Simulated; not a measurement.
The numbers below are computed, except where a source is named.
Q: Species: Ac64+. Configuration: [Ar] 3d7. Code: a radial shooting solver on a logarithmic mesh with Libxc functionals. Model: non-relativistic Kohn-Sham, SCAN, spin-polarised, spherical densities, point nucleus; open shells are filled with parallel spins first (spin-orbit coupling, left out, can overturn this in heavy ions); meta-GGA in the generalised Kohn-Sham scheme; relativity is left out, which matters for an element this heavy. Some entries of the table are withheld. Estimate them.

| orbital | occ. | eigenvalue (Ry) | <1/r> (bohr^-1) | r(max) (bohr) |
|---|---|---|---|---|
| 1s up | 1 | -7214.999 | 88.45 | 0.01128 |
| 1s down | 1 | -7214.917 | 88.45 | 0.01128 |
| 2s up | 1 | -1498.763 | 21.06 | 0.06092 |
| 2s down | 1 | -1497.394 | 21.07 | 0.06091 |
| 2p up | 3 | -1460.282 | 21.06 | 0.04722 |
| 2p down | 3 | -1459.160 | 21.07 | 0.04719 |
| 3s up | 1 | -578.2195 | 8.622 | (1) |
| 3s down | 1 | -576.5549 | 8.600 | (2) |
| 3p up | 3 | -560.9148 | 8.565 | 0.1512 |
| 3p down | 3 | -559.1169 | 8.545 | 0.1514 |
| 3d up | 5 | -530.8260 | 8.470 | (3) |
| 3d down | 2 | -528.6582 | 8.461 | (4) |

A: 
(1) 3s up r(max) (bohr): 0.1616
(2) 3s down r(max) (bohr): 0.1618
(3) 3d up r(max) (bohr): 0.1173
(4) 3d down r(max) (bohr): 0.1174

The run behind this took 0.11 s of wall time on one thread (processor not recorded).
